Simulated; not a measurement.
Basis sets compared for (Et2In-mu-NHMe)2 (C10H28In2N2). Total charge 0; singlet. Geometry PBE-D4/def2-SVP. The program on 2 threads of AMD EPYC 7R13 on a shared host and a share (18 GiB) of an NVIDIA H100 80GB HBM3; times are rough, and most runs start from earlier orbitals.

```
atom   x (Å)   y (Å)   z (Å)
 In1  -1.035  -1.411  -0.422
  C2  -0.816  -3.157   0.904
  C3   0.199  -2.928   2.027
  C4  -2.156  -0.902  -2.244
  C5  -1.930  -1.839  -3.435
  N6  -1.262   0.375   0.967
  C7  -2.377   1.292   0.701
 In8   0.838   1.167   0.610
  C9   1.976   0.736   2.450
 C10   1.163   0.897   3.738
 C11   0.601   2.899  -0.727
 C12   1.904   3.446  -1.320
 N13   1.082  -0.636  -0.755
 C14   1.490  -0.384  -2.142
 H15  -0.530  -4.030   0.281
 H16  -1.820  -3.391   1.317
 H17   0.293  -3.807   2.703
 H18   1.219  -2.722   1.637
 H19  -0.068  -2.063   2.671
 H20  -3.232  -0.861  -1.971
 H21  -1.865   0.140  -2.499
 H22  -2.508  -1.527  -4.334
 H23  -0.863  -1.875  -3.741
 H24  -2.232  -2.883  -3.208
 H25  -1.331   0.041   1.939
 H26  -2.374   2.186   1.367
 H27  -2.316   1.670  -0.340
 H28  -3.375   0.807   0.808
 H29   2.353  -0.305   2.350
 H30   2.871   1.392   2.464
 H31   0.273   0.231   3.760
 H32   1.758   0.655   4.647
 H33   0.787   1.934   3.870
 H34   0.064   3.688  -0.158
 H35  -0.094   2.574  -1.531
 H36   1.730   4.314  -1.995
 H37   2.608   3.790  -0.533
 H38   2.443   2.682  -1.918
 H39   1.751  -1.289  -0.323
 H40   1.498  -1.305  -2.768
 H41   2.502   0.075  -2.222
 H42   0.781   0.322  -2.623
```

In the def2 sets In takes a core potential; there is no spin–orbit coupling. Single mean-field runs in def2-TZVP are fitted with def2-universal-jkfit.

Binding counts from free atoms (In doublet, C triplet, N quartet, H doublet) in the same basis, without a counterpoise term.

```
           level  functions  energy (Eh)  HOMO (eV)  LUMO (eV)  binding per atom (eV)  wall time
 PBE-D4/def2-SVP        360    -886.6663      -4.99      -0.46                   3.91        6 s
PBE0-D4/def2-SVP        360    -886.7602      -6.21       0.28                   3.87       11 s
```

(1) Estimate the rows for PBE-D4/def2-TZVP, PBE0-D4/def2-TZVP (with forces).

## Answers

(1) 
| level | functions | energy (Eh) | HOMO (eV) | LUMO (eV) | binding per atom (eV) | wall time |
| --- | --- | --- | --- | --- | --- | --- |
| PBE-D4/def2-TZVP | 640 | -887.2416 | -5.08 | -0.83 | 3.88 | 3.8 s |
| PBE0-D4/def2-TZVP (with forces) | 640 | -887.3172 | -6.26 | -0.09 | 3.83 | 5.5 s |
